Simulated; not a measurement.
Values are calculated unless marked as measured or tabulated.
Valence configurations of Sg I (all share [Rn]). Level of theory: scalar-relativistic Kohn-Sham, BLYP, spin-unpolarised, spherical densities, point nucleus (a radial shooting solver on a logarithmic mesh with Libxc functionals). Energies are relative to 5f14 6d4 7s2; eigenvalues in eV.

valence               E (eV)    e(5f)    e(6d)   e(7p)    e(7s)
5f14 6d4 7s2           0.000  -29.367   -3.526       -   -6.781
5f14 6d6               6.930  -27.512   -2.644       -        -
5f13.5 6d4.5 7s2      13.529  -32.067   -3.943       -   -6.916
5f13.5 6d4 7s2 7p0.5  15.126  -33.765   -5.195  -1.625   -7.867
5f13.5 6d6.5          19.961  -30.018   -2.914       -        -
5f13 6d5 7s2          28.205  -34.780   -4.359       -   -7.040
5f13 6d4.5 7s2 7p0.5  30.024  -36.536   -5.669  -1.633   -8.024
5f13 6d4 7s2 7p1      32.249  -38.291   -6.942  -2.084   -8.940
5f12.5 6d4 7s2 7p1.5  51.435  -42.915   -8.744  -2.526   -9.995
5f11.5 6d4 7s2 7p2.5  96.192  -52.393  -12.472  -3.382  -12.058

NIST lists [Rn] 5f14 6d4 7s2 as the ground configuration; this level of theory agrees among the configurations tried. The energies are those of spherical spin-averaged densities, not of single terms.

Run times: 10 timed runs behind this took 0.18 to 0.2 s of wall time each (median 0.19 s), on one thread (processor not recorded).
